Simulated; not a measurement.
CH7AlCl2Si, closed shell: at the end structure of a reaction step.

The input file, in.yaml:

```yaml
crystal:
  periodic: [false, false, false]
  atoms:
    - {symbol: Al, position_ang: [0.312536, -1.037654, 0.409438]}
    - {symbol: H, position_ang: [-0.155912, 0.873450, 0.026471]}
    - {symbol: C, position_ang: [-1.400253, -1.687993, -0.206364]}
    - {symbol: Cl, position_ang: [0.713346, -0.797787, 2.462873]}
    - {symbol: Si, position_ang: [0.763440, 2.059759, -0.175631]}
    - {symbol: Cl, position_ang: [2.013443, -1.131480, -0.839762]}
    - {symbol: H, position_ang: [1.982814, 1.858237, 0.630022]}
    - {symbol: H, position_ang: [1.032117, 2.142520, -1.626415]}
    - {symbol: H, position_ang: [-0.032532, 3.214649, 0.302634]}
    - {symbol: H, position_ang: [-1.447160, -2.776088, -0.098433]}
    - {symbol: H, position_ang: [-2.221306, -1.263855, 0.376451]}
    - {symbol: H, position_ang: [-1.560534, -1.453760, -1.261383]}
basis:
  gaussian: {orbitals: 6-31G}
hamiltonian: {xc: {name: B3LYP}, dispersion: d4}
```

Launched with

```bash
dft run in.yaml --threads 8 --pin off --events-out ev --progress --plain --max-ram 19148MiB
```

What the program printed:

```
Functional definition: B3LYP
  name "B3LYP"
  cite "Stephens, Devlin, Chabalowski & Frisch, J. Phys. Chem. 98, 11623 (1994) doi:10.1021/j100096a001"
  cite "Becke, Phys. Rev. A 38, 3098 (1988) doi:10.1103/PhysRevA.38.3098"
  cite "Lee, Yang & Parr, Phys. Rev. B 37, 785 (1988) doi:10.1103/PhysRevB.37.785"
  cite "Vosko, Wilk & Nusair, Can. J. Phys. 58, 1200 (1980) doi:10.1139/p80-159"
  parameter a0 = 0.2
  parameter ax = 0.72
  parameter ac = 0.81
  exchange = (1 - a0 - ax)*slater_x + ax*b88_x + a0*exact_x
  correlation = (1 - ac)*vwn_rpa_c + ac*lyp_c
909 factors; integrals over basis functions are off by at most 2.0e-4 eV
mean field evaluation 1: about -40666.3253 eV, gradient 4.7e1 eV
mean field evaluation 2: about -40663.4784 eV, gradient 5.4e1 eV
mean field evaluation 4: about -40672.0010 eV, gradient 2.1e0 eV
mean field evaluation 8: about -40672.1434 eV, gradient 7.0e-2 eV
mean field evaluation 16: about -40672.1434 eV, gradient 4.0e-5 eV
mean field -40672.14341649 eV, -1494.6737019872 hartree, gradient 4.0e-5 eV, S^2 0.000000; 0 other end points of the search recorded, 0 dependent functions left out
reference -40672.14372763 eV, -1494.6737134211 hartree; 37, 37 occupied and 38, 38 virtual orbitals, 909 factors
Total energy: -40672.65624435 eV, -1494.6925480632 hartree
```

The lines “mean field evaluation” count trial sets of orbitals through the whole run, from several starts and some on an approximate energy, so they need not fall steadily or lie above the final value.

Time: 0.6 s of wall clock on 8 CPU threads of an Arm Neoverse V2; the host was shared. Peak host memory: 0.68 GiB.
